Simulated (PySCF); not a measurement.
PySCF input:

```python
from pyscf import gto, scf, dft

mol = gto.M(
    atom='''
    N    -0.01619470   -0.00762807   -1.89004717
    H     0.92908906    0.00565600   -2.25613820
    H    -0.50621993    0.80488266   -2.24706549
    H    -0.48065327   -0.83775629   -2.24065501
    Cl    0.01014705    0.00477949    1.18424016
    H    -0.00135290   -0.00063725   -0.15789378
    ''',
    basis='def2-tzvpd',
    charge=1,
    spin=1,
    verbose=4,
)

mf = dft.UKS(mol, xc='m062x').density_fit(auxbasis='def2-universal-jkfit')
mf.grids.level = 4
mf.conv_tol = 1e-9
mf.max_cycle = 100
mf.max_memory = 1500
mf.kernel()
if not mf.converged:
    mf = mf.newton()
    mf.kernel(mf.make_rdm1())
for _ in range(2):
    mo, _, stable, _ = mf.stability(return_status=True)
    if stable:
        break
    mf.kernel(mf.make_rdm1(mo, mf.mo_occ))
mf.analyze()
```

Q: Which total energy does the run end on?

A: -516.95300 Eh (M06-2X/def2-TZVPD).

This state (charge 1, doublet) is run at the relaxed geometry of the species with charge 0 and multiplicity 1.
